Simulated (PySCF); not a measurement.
Members of one family of related compounds. Computed with TDDFT B3LYP/def2-SVPD, vertical, gas phase, core orbitals frozen in the response, def2 core potentials past Kr (PySCF 2.14.0, density-fitted response routines). Geometries: PBE0-D3(BJ)/def2-SVP; one conformer of each isolated species. Triplets are in the Tamm–Dancoff approximation. Atoms past krypton carry core potentials; spin–orbit coupling is left out.

Question: Rank by computed HOMO energy, highest first.
A. `C[CH2][Sn]([CH3])([CH3])[CH3]` (SnEtMe3)
B. `[CH3][Sn]([CH3])([CH3])[Cl]` (SnClMe3)
C. `C#[C][Sn]([CH3])([CH3])[CH3]` (Sn(CCH)Me3)
D. `[CH3][Sn]([CH3])([CH3])[SH]` (Sn(SH)Me3)
E. `C=C[CH2][Sn]([CH3])([CH3])[CH3]` (Sn(eta1-allyl)Me3)
F. `[CH3][Sn]([CH3])([CH3])[N]1CCCC1` (SnMe3(pyrrolidide))
G. `C[NH][Sn]([CH3])([CH3])[CH3]` (SnMe3(NHMe))
H. `[CH3][Sn]([CH3])([CH3])[N]=C=S` (Sn(NCS)Me3)

Answer: F (-5.49 eV), G (-5.84 eV), E (-6.30 eV), H (-6.47 eV), D (-6.61 eV), A (-7.03 eV), C (-7.34 eV), B (-7.71 eV).

| SMILES | HOMO (eV) | first f ≥ 0.01 (nm) | T1 (eV) | LUMO (eV) | S1 (eV) | S1 mainly |
| --- | --- | --- | --- | --- | --- | --- |
| [CH3][Sn]([CH3])([CH3])[N]1CCCC1 | -5.49 | 271 | 4.45 | -0.16 | 4.58 | H→L (97%) |
| C[NH][Sn]([CH3])([CH3])[CH3] | -5.84 | 256 | 4.58 | -0.18 | 4.84 | H→L (94%) |
| C=C[CH2][Sn]([CH3])([CH3])[CH3] | -6.30 | 226 | 4.06 | -0.16 | 5.48 | H→L (86%) |
| [CH3][Sn]([CH3])([CH3])[N]=C=S | -6.47 | 200 | 4.55 | -0.60 | 5.09 | H-1/H→L+1/L+2 (≥89%) |
| [CH3][Sn]([CH3])([CH3])[SH] | -6.61 | 236 | 4.85 | -0.46 | 5.25 | H→L (87%) |
| C[CH2][Sn]([CH3])([CH3])[CH3] | -7.03 | 201 | 5.95 | -0.09 | 6.16 | H→L (98%) |
| C#[C][Sn]([CH3])([CH3])[CH3] | -7.34 | 190 | 5.03 | -0.13 | 6.08 | H-1/H→L+1/L+2 (≥73%) |
| [CH3][Sn]([CH3])([CH3])[Cl] | -7.71 | 195 | 5.84 | -0.50 | 6.35 | H-1/H→L (≥68%) |

H and L stand for HOMO and LUMO. A slash joins orbitals within 0.01 eV of each other, whose weights are summed (≥ marks a lower bound).

Cost: 8 timed runs behind this (TDDFT B3LYP/def2-SVPD; inputs of 14 to 26 atoms) took 1.9 to 7.9 min of wall time each (median 3.6 min), on one thread of AMD EPYC or Intel Xeon at 2.5 GHz. The hosts were shared, so the times are rough.
